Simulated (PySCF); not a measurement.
## One change at a time: excitation energies

Level of theory: TDDFT B3LYP/def2-SVPD, vertical, gas phase, core orbitals frozen in the response in PySCF 2.14.0, density-fitted response routines. Geometries: GFN2-xTB; one conformer of each isolated species. Triplets are in the Tamm–Dancoff approximation.

Parent: `CC(=S)O[SiH2]C[SiH3]`, with lowest singlet excitation energy 3.31 eV, LUMO energy -1.71 eV, HOMO energy -6.40 eV, lowest triplet energy 2.95 eV, mean static polarisability 115.3 au, S1–T1 gap 0.36 eV. Its spectrum: 3.31 eV (f 0.000); 5.41 eV (f 0.045); 5.62 eV (f 0.105); 5.88 eV (f 0.137); 5.99 eV (f 0.001).

Question: How do these changes move the values? Si replaced by C (`CC(=S)OCC[SiH3]`); O replaced by S (`CC(=S)S[SiH2]C[SiH3]`); terminal Si group replaced by H (`C[SiH2]OC(C)=S`); C replaced by Si (`CC(=S)O[SiH2][SiH2][SiH3]`); ring closed by a new Si-C bond (`S=C1C[SiH2]C[SiH2]O1`); ring closed by a new C-C bond (`[SiH3][C@@H]1CC(=S)O[SiH2]1`); Si replaced by C (`CC[SiH2]OC(C)=S`).

Answer: 

```tsv
change	SMILES	Δ S1 (eV)	Δ LUMO (eV)	Δ HOMO (eV)	Δ T1 (eV)	Δ α (au)	Δ S1−T1 (eV)
Si replaced by C	CC(=S)OCC[SiH3]	+0.01	+0.13	+0.12	+0.01	-12.2	0.00
O replaced by S	CC(=S)S[SiH2]C[SiH3]	-0.54	-0.46	+0.16	-0.55	+20.4	0.00
terminal Si group replaced by H	C[SiH2]OC(C)=S	-0.03	+0.03	+0.06	-0.02	-27.3	-0.01
C replaced by Si	CC(=S)O[SiH2][SiH2][SiH3]	-0.02	-0.06	-0.02	-0.02	+23.2	0.00
ring closed by a new Si-C bond	S=C1C[SiH2]C[SiH2]O1	-0.29	+0.08	+0.41	-0.30	-3.7	+0.01
ring closed by a new C-C bond	[SiH3][C@@H]1CC(=S)O[SiH2]1	-0.22	+0.07	+0.28	-0.23	-4.4	+0.01
Si replaced by C	CC[SiH2]OC(C)=S	-0.27	+0.09	+0.36	-0.30	-11.8	+0.03
```

S1 falls most with O replaced by S (-0.54 eV), and none raises it by more than 0.03 eV. S1 is simply the lowest singlet of each species and needn't be the same kind of state throughout. Over these 7 changes the shifts of S1 and of the HOMO–LUMO gap correlate with r = 1.00.

Lowest levels of each derivative:
- `CC(=S)OCC[SiH3]`: 3.31 eV (f 0.000); 5.59 eV (f 0.099); 5.65 eV (f 0.129)
- `CC(=S)S[SiH2]C[SiH3]`: 2.76 eV (f 0.000); 4.52 eV (f 0.146); 4.79 eV (f 0.019)
- `C[SiH2]OC(C)=S`: 3.28 eV (f 0.000); 5.38 eV (f 0.084); 5.73 eV (f 0.119)
- `CC(=S)O[SiH2][SiH2][SiH3]`: 3.29 eV (f 0.000); 4.66 eV (f 0.054); 5.38 eV (f 0.010)
- `S=C1C[SiH2]C[SiH2]O1`: 3.02 eV (f 0.001); 4.82 eV (f 0.012); 5.16 eV (f 0.107)
- `[SiH3][C@@H]1CC(=S)O[SiH2]1`: 3.09 eV (f 0.000); 4.76 eV (f 0.007); 5.14 eV (f 0.002)
- `CC[SiH2]OC(C)=S`: 3.04 eV (f 0.000); 5.12 eV (f 0.017); 5.44 eV (f 0.219)

Cost: 8 timed runs behind this (TDDFT B3LYP/def2-SVPD; inputs of 14 to 17 atoms) needed 55 to 99 s of wall time each (median 69 s), on one thread of various Arm Neoverse processors. The hosts were shared, so the times are rough.
